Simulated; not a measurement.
A nudged elastic band was laid between two geometries of AlH8N2P (12 atoms, charge 0, multiplicity 1).

Theory: RKS PBE-D4/def2-SVP.

* movable images: 7
* climbing image: yes
* spring: 5.0 eV/Å²
* optimiser: quadratic models (default)
* start path: through a guess of the saddle point
* force threshold: 0.05 eV/Å
* iteration limit: 60
* end points: relaxed

Initial state:

```xyz
12
Properties=species:S:1:pos:R:3
Al -0.734 0.757 -0.177
H -1.103 1.326 -1.627
N -0.162 1.880 1.104
N -1.394 -0.862 0.321
H 2.727 -0.722 -1.389
P 1.383 -0.791 -0.861
H 0.179 2.828 0.931
H -0.104 1.675 2.103
H -2.068 -1.387 -0.242
H -1.387 -1.237 1.272
H 1.712 -1.603 0.271
H 0.950 -1.865 -1.703
```

Final state:

```xyz
12
Properties=species:S:1:pos:R:3
Al 0.151 0.124 0.526
H -0.862 0.166 -2.392
N 0.164 1.613 1.511
N -1.410 -0.587 0.006
H -0.662 0.352 -3.115
P 2.191 -0.790 -0.195
H 1.009 2.148 1.725
H -0.645 2.056 1.952
H -1.491 -1.493 -0.461
H -2.341 -0.194 0.159
H 2.374 -1.469 1.066
H 1.521 -1.925 -0.782
```

Problem. What changes between the two ends?

Solution. Bonds broken: Al1–H2, H5–P6. Bonds formed: H2–H5. AlH8N2P becomes AlH6N2P + H2.

Problem. Give the energies along the band, and the barrier.

Solution. It converged. The highest image is number 4 of 0 to 8, 29.0 kcal/mol above the first end and 30.6 kcal/mol above the last; the last end lies 1.7 kcal/mol below the first. A vibrational analysis at the climbing image gives one clearly imaginary mode, 927i cm⁻¹: a first-order saddle point. The orbitals stay closed-shell, which can raise the energy where a bond breaks towards radicals; this wasn't checked here.

| image | path coordinate (Å) | energy (kcal/mol) | Al1–H2 (Å) | H5–P6 (Å) | H2–H5 (Å) |
| --- | --- | --- | --- | --- | --- |
| 0 | 0.00 | 0.0 | 1.60 | 1.45 | 4.35 |
| 1 | 1.43 | 0.3 | 1.60 | 1.44 | 4.04 |
| 2 | 2.86 | 1.9 | 1.61 | 1.43 | 3.49 |
| 3 | 4.30 | 3.7 | 1.62 | 1.43 | 2.74 |
| 4 | 5.73 | 29.0 | 1.77 | 1.69 | 1.13 |
| 5 | 6.76 | 8.2 | 2.25 | 2.29 | 0.79 |
| 6 | 7.78 | 0.6 | 2.61 | 2.90 | 0.77 |
| 7 | 8.81 | -1.3 | 2.77 | 3.54 | 0.77 |
| 8 | 9.83 | -1.7 | 3.09 | 4.24 | 0.77 |

Problem. What is the geometry of the highest image?

Solution. 
```xyz
12
Properties=species:S:1:pos:R:3
Al -0.433 0.253 0.096
H -0.372 0.549 -1.649
N 0.097 1.566 1.199
N -1.958 -0.661 0.314
H 0.647 0.067 -1.655
P 1.634 -0.854 -0.634
H 1.063 1.717 1.496
H -0.456 2.409 1.374
H -2.507 -1.066 -0.447
H -2.279 -1.027 1.214
H 3.016 -0.731 -0.283
H 1.548 -2.222 -1.025
```

Problem. What are the harmonic wavenumbers there?

Solution. 927i, 46, 108, 166, 224, 233, 265, 285, 306, 358, 374, 425, 564, 644, 657, 717, 861, 919, 1038, 1147, 1338, 1463, 1468, 1539, 2360, 2420, 3498, 3499, 3593, 3596 cm⁻¹.

The band took 28 iterations and about 7 core-minutes.

Run time: 3.5 min on 2 threads of Intel(R) Xeon(R) Platinum 8488C (Sapphire Rapids), on a shared host, peak memory 0.18 GiB.
